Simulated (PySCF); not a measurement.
# Two-component Hartree-Fock for Rf(4+) (rutherfordium, charge +4)

Start: [Rn] 5f14. Calculated with PySCF 2.14 in dyall-v2z: generalised Hartree-Fock with the X2C-1e Hamiltonian and a Gaussian nucleus; one run each with spin-orbit coupling (SO) switched off, then screened by Boettger's factors.

```json
{"spinor shell": "1s1/2", "electrons": "2", "ε, spin-free (eV)": "-157986.9", "ε, screened SO (eV)": "-157804.9", "weight of nominal j (screened SO)": "1.000", "rms radius, screened SO (bohr)": "0.0125"}
{"spinor shell": "2s1/2", "electrons": "2", "ε, spin-free (eV)": "-31269.3", "ε, screened SO (eV)": "-31210.6", "weight of nominal j (screened SO)": "1.000", "rms radius, screened SO (bohr)": "0.0508"}
{"spinor shell": "2p1/2", "electrons": "2", "ε, spin-free (eV)": "-24768.3", "ε, screened SO (eV)": "-30216.4", "weight of nominal j (screened SO)": "1.000", "rms radius, screened SO (bohr)": "0.0420"}
{"spinor shell": "2p3/2", "electrons": "4", "ε, spin-free (eV)": "-24768.3", "ε, screened SO (eV)": "-23039.8", "weight of nominal j (screened SO)": "1.000", "rms radius, screened SO (bohr)": "0.0532"}
{"spinor shell": "3s1/2", "electrons": "2", "ε, spin-free (eV)": "-8324.4", "ε, screened SO (eV)": "-8305.1", "weight of nominal j (screened SO)": "1.000", "rms radius, screened SO (bohr)": "0.130"}
{"spinor shell": "3p1/2", "electrons": "2", "ε, spin-free (eV)": "-6552.8", "ε, screened SO (eV)": "-7847.4", "weight of nominal j (screened SO)": "1.000", "rms radius, screened SO (bohr)": "0.123"}
{"spinor shell": "3p3/2", "electrons": "4", "ε, spin-free (eV)": "-6552.8", "ε, screened SO (eV)": "-6125.8", "weight of nominal j (screened SO)": "1.000", "rms radius, screened SO (bohr)": "0.145"}
{"spinor shell": "3d3/2", "electrons": "4", "ε, spin-free (eV)": "-5244.6", "ε, screened SO (eV)": "-5431.9", "weight of nominal j (screened SO)": "1.000", "rms radius, screened SO (bohr)": "0.125"}
{"spinor shell": "3d5/2", "electrons": "6", "ε, spin-free (eV)": "-5244.6", "ε, screened SO (eV)": "-5109.3", "weight of nominal j (screened SO)": "1.000", "rms radius, screened SO (bohr)": "0.131"}
{"spinor shell": "4s1/2", "electrons": "2", "ε, spin-free (eV)": "-2349.6", "ε, screened SO (eV)": "-2343.1", "weight of nominal j (screened SO)": "1.000", "rms radius, screened SO (bohr)": "0.278"}
{"spinor shell": "4p1/2", "electrons": "2", "ε, spin-free (eV)": "-1767.0", "ε, screened SO (eV)": "-2127.0", "weight of nominal j (screened SO)": "1.000", "rms radius, screened SO (bohr)": "0.276"}
{"spinor shell": "4p3/2", "electrons": "4", "ε, spin-free (eV)": "-1767.0", "ε, screened SO (eV)": "-1646.0", "weight of nominal j (screened SO)": "1.000", "rms radius, screened SO (bohr)": "0.316"}
{"spinor shell": "4d3/2", "electrons": "4", "ε, spin-free (eV)": "-1261.9", "ε, screened SO (eV)": "-1310.8", "weight of nominal j (screened SO)": "1.000", "rms radius, screened SO (bohr)": "0.311"}
{"spinor shell": "4f5/2", "electrons": "6", "ε, spin-free (eV)": "-771.12", "ε, screened SO (eV)": "-781.80", "weight of nominal j (screened SO)": "1.000", "rms radius, screened SO (bohr)": "0.304"}
{"spinor shell": "4f7/2", "electrons": "8", "ε, spin-free (eV)": "-771.12", "ε, screened SO (eV)": "-757.91", "weight of nominal j (screened SO)": "1.000", "rms radius, screened SO (bohr)": "0.308"}
{"spinor shell": "5s1/2", "electrons": "2", "ε, spin-free (eV)": "-605.18", "ε, screened SO (eV)": "-603.33", "weight of nominal j (screened SO)": "1.000", "rms radius, screened SO (bohr)": "0.561"}
{"spinor shell": "5p1/2", "electrons": "2", "ε, spin-free (eV)": "-414.68", "ε, screened SO (eV)": "-510.05", "weight of nominal j (screened SO)": "1.000", "rms radius, screened SO (bohr)": "0.577"}
{"spinor shell": "5p3/2", "electrons": "4", "ε, spin-free (eV)": "-414.68", "ε, screened SO (eV)": "-382.51", "weight of nominal j (screened SO)": "1.000", "rms radius, screened SO (bohr)": "0.662"}
{"spinor shell": "5d3/2", "electrons": "4", "ε, spin-free (eV)": "-234.04", "ε, screened SO (eV)": "-245.15", "weight of nominal j (screened SO)": "1.000", "rms radius, screened SO (bohr)": "0.722"}
{"spinor shell": "5d5/2", "electrons": "6", "ε, spin-free (eV)": "-234.04", "ε, screened SO (eV)": "-225.48", "weight of nominal j (screened SO)": "1.000", "rms radius, screened SO (bohr)": "0.751"}
{"spinor shell": "6s1/2", "electrons": "2", "ε, spin-free (eV)": "-129.21", "ε, screened SO (eV)": "-128.99", "weight of nominal j (screened SO)": "1.000", "rms radius, screened SO (bohr)": "1.22"}
{"spinor shell": "6p1/2", "electrons": "2", "ε, spin-free (eV)": "-79.143", "ε, screened SO (eV)": "-96.944", "weight of nominal j (screened SO)": "1.000", "rms radius, screened SO (bohr)": "1.33"}
{"spinor shell": "6p3/2", "electrons": "4", "ε, spin-free (eV)": "-79.143", "ε, screened SO (eV)": "-73.549", "weight of nominal j (screened SO)": "1.000", "rms radius, screened SO (bohr)": "1.58"}
{"spinor shell": "5f5/2", "electrons": "6", "ε, spin-free (eV)": "-66.408", "ε, screened SO (eV)": "-67.815", "weight of nominal j (screened SO)": "1.000", "rms radius, screened SO (bohr)": "0.990"}
{"spinor shell": "5f7/2", "electrons": "8", "ε, spin-free (eV)": "-66.408", "ε, screened SO (eV)": "-64.457", "weight of nominal j (screened SO)": "1.000", "rms radius, screened SO (bohr)": "1.02"}
```

(1) Where does 4d5/2 lie, and what is the 4d spin-orbit splitting (screened SO)?

```csv
quantity,spin-free,screened SO
E (hartree),-38453.81321,-38661.90786
M_J,0,0
⟨J²⟩,0.000,0.000
⟨L²⟩,0.000,0.761
⟨S²⟩,0.000,0.761
```

Breit and QED terms are absent; they matter most for the inner s and p1/2 levels.

Densities and radii are taken from the X2C orbitals without a picture-change correction, which distorts them close to the nucleus.

Without spin-orbit coupling the j labels of p, d and f shells carry no meaning; the spin-free column gives the mean over the occupied spinors of each nl shell.

## Answers

(1) At -1225.4 eV, 85.404 eV above 4d3/2.

Of two timed runs behind this, the shorter needed 31 s of wall time and the longer 37 s, on 8 threads of Arm Neoverse V2. The hosts were shared, so the times are rough. Work shared with other runs, such as the integrals, isn't counted.
